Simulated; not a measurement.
Species: the thallium ion Tl2+. Configuration: [Xe] 4f14 5d10 6s1. Calculated with a radial shooting solver on a logarithmic mesh with Libxc functionals: scalar-relativistic Kohn-Sham, r2SCAN, spin-polarised, spherical densities, finite nucleus; open shells are filled with parallel spins first (spin-orbit coupling, left out, can overturn this in heavy ions); meta-GGA in the generalised Kohn-Sham scheme; Fermi nuclear charge, rms radius 5.4759 fm.

Radial electron density D(r) = 4 pi r^2 rho(r):

```
   r/bohr * D(r) (the largest magnitude, 152, reaches the edge; | marks zero)
0.0007216 |  *
0.0008333 |  *
0.0009701 |   *
  0.00112 |    *
 0.001304 |     *
 0.001518 |       *
 0.001754 |        *
 0.002041 |          *
 0.002358 |            *
 0.002745 |               *
  0.00317 |                  *
  0.00369 |                     *
 0.004296 |                         *
 0.004961 |                            *
 0.005776 |                                *
  0.00667 |                                   *
 0.007765 |                                     *
  0.00904 |                                       *
  0.01044 |                                        *
  0.01215 |                                        *
  0.01404 |                                      *
  0.01634 |                                     *
  0.01902 |                                   *
  0.02197 |                                   *
  0.02558 |                                     *
  0.02954 |                                        *
  0.03439 |                                             *
  0.03971 |                                                  *
  0.04623 |                                                      *
  0.05382 |                                                      *
  0.06216 |                                                   *
  0.07236 |                                              *
  0.08357 |                                           *
  0.09729 |                                           *
   0.1133 |                                              *
   0.1308 |                                                  *
   0.1523 |                                                  *
   0.1759 |                                            *
   0.2047 |                                   *
   0.2364 |                             *
   0.2752 |                            *
   0.3204 |                                *
   0.3701 |                                 *
   0.4308 |                             *
   0.4975 |                      *
   0.5792 |               *
   0.6743 |          *
   0.7787 |        *
   0.9066 |       *
    1.047 |      *
    1.219 |     *
    1.419 |   *
    1.639 |  *
    1.908 | *
    2.203 |*
    2.565 *
    2.962 *
    3.448 *
    4.015 *
    4.636 *
    5.397 *
    6.233 *
```

D(r) has 4 maxima, at r = 0.0108, 0.0505, 0.139, 0.361 bohr, and minima at 0.0209, 0.0898, 0.256 bohr, inside which lie 1.87, 10.98, 30.07 electrons.

Run time: the run behind this took 0.42 s of wall time on one thread (processor not recorded).
